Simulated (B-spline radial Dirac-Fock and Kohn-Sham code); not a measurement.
Level of theory: relaxed Dirac-Fock hole states (ΔSCF) with Breit and QED corrections and a finite nucleus; a radial atomic solver. Free neutral atoms.

Problem. Order these X-ray lines by photon energy, lowest first.
A. Ru Lη
B. Md Mζ1
C. No Mγ
D. P Kα1
E. I Lγ2
F. Sb Lη

Solution. D (2014.5 eV), A (2379.9 eV), B (3190.2 eV), F (3434.1 eV), C (4637.2 eV), E (5049.8 eV).

Values without a named source are computed, but for edge energies of neutral atoms, which are taken from tables.
